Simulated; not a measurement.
C2H6GaNSi (`C/N=[C]1/[SiH2][GaH]1`), relaxed with RKS PBE0-D4/def2-TZVP from a GFN2-xTB geometry. The force threshold is 0.005 eV/Å; the program also tests the step.

Charge 0, multiplicity 1.

Start:

```xyz
11

C     0.182    1.907    0.050
N     0.091    0.564    0.498
C     0.443   -0.510    0.022
Si    0.332   -2.276    0.639
Ga   -1.356   -1.174   -1.218
H     1.026    2.391    0.550
H    -0.736    2.425    0.327
H     0.321    1.965   -1.036
H     1.368   -2.521    1.680
H     0.841   -3.100   -0.492
H    -2.511    0.329   -1.020
```

```tsv
step	energy (eV)	largest force (eV/Å)	largest move (Å)
1	-63900.7648	1.383	0.000
2	-63901.1214	1.080	0.199
3	-63901.2758	0.439	0.140
4	-63901.4340	0.457	0.196
5	-63901.5681	0.597	0.193
6	-63901.7074	0.815	0.195
7	-63901.7944	0.555	0.192
8	-63901.8239	0.687	0.192
9 (rejected)	-63901.7869	0.703	0.200
10	-63901.8842	0.256	0.097
11	-63901.8927	0.088	0.091
12 (rejected)	-63901.8823	0.384	0.150
13	-63901.8959	0.046	0.075
14	-63901.8976	0.050	0.062
15	-63901.8978	0.020	0.005
16	-63901.8979	0.009	0.005
17	-63901.8979	0.005	0.005
18	-63901.8979	0.004	0.002
```

End:

```xyz
11

C     0.335    2.014    0.069
N     0.622    0.749    0.692
C     0.322   -0.330    0.136
Si    0.265   -2.186    0.451
Ga   -1.333   -1.037   -0.857
H     1.273    2.556   -0.077
H    -0.278    2.617    0.744
H    -0.179    1.899   -0.897
H     0.549   -2.907    1.735
H     1.194   -2.677   -0.610
H    -2.770   -0.698   -1.386
```

It took 71 s on 4 threads of an AMD EPYC 7B13 on a shared host, with 0.7 GiB of host memory at the peak.
